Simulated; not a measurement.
The numbers below are computed, except where a source is named.
Species: Fr. Configuration: [Rn] 7s1.

Code: a radial shooting solver on a logarithmic mesh with Libxc functionals. Model: scalar-relativistic Kohn-Sham, LDA (Slater exchange, Perdew-Wang correlation), spin-unpolarised, spherical densities, finite nucleus; Fermi nuclear charge, rms radius 5.6951 fm; hard spherical wall at 1.5 bohr.

Energy parts (Ry):
part                        energy
total                  -48255.7601
kinetic                 56444.0215
electron-nucleus      -123342.9489
Hartree                 19501.1787
exchange-correlation     -858.0115

Orbitals (lengths in bohr, moments of r in powers of bohr; <r^-3> diverges for s and p1/2):
| orbital | occ. | eigenvalue (Ry) | <1/r> | <r^-3> |
|---|---|---|---|---|
| 1s | 2 | -7422.396 | 111.2 | - |
| 2s | 2 | -1344.471 | 26.18 | - |
| 2p | 6 | -1134.874 | 22.49 | 37530 |
| 3s | 2 | -320.0642 | 9.676 | - |
| 3p | 6 | -261.0039 | 8.623 | 8882 |
| 3d | 10 | -204.9556 | 8.050 | 1034 |
| 4s | 2 | -66.60872 | 4.178 | - |
| 4p | 6 | -47.41480 | 3.710 | 2225 |
| 4d | 10 | -26.52765 | 3.329 | 230.2 |
| 5s | 2 | -4.68248 | 1.775 | - |
| 4f | 14 | -3.83710 | 2.928 | 47.81 |
| 5p | 6 | 0.85924 | 1.595 | 475.5 |
| 5d | 10 | 7.70207 | 1.462 | 50.83 |
| 6s | 2 | 17.84221 | 1.610 | - |
| 6p | 6 | 23.20077 | 1.649 | 660.3 |
| 6d | 0 | 30.09436 | 1.695 | 88.80 |
| 7s | 1 | 51.84730 | 1.863 | - |
| 7p | 0 | 58.19568 | 1.869 | 934.9 |

The highest occupied level is 7s at 705.42 eV. The configuration is held as typed, so some empty levels lie below it. Summed over all electrons, <r^2> = 29.38 bohr^2, which gives a Langevin (diamagnetic) susceptibility term of -23.3 x 10^-6 cm^3/mol. The density falls to 0.001 e/bohr^3 at r = 1.49 bohr. The pressure on the wall is 310000 GPa.

Run time: the run behind this took 0.2 s on one thread (processor not recorded).
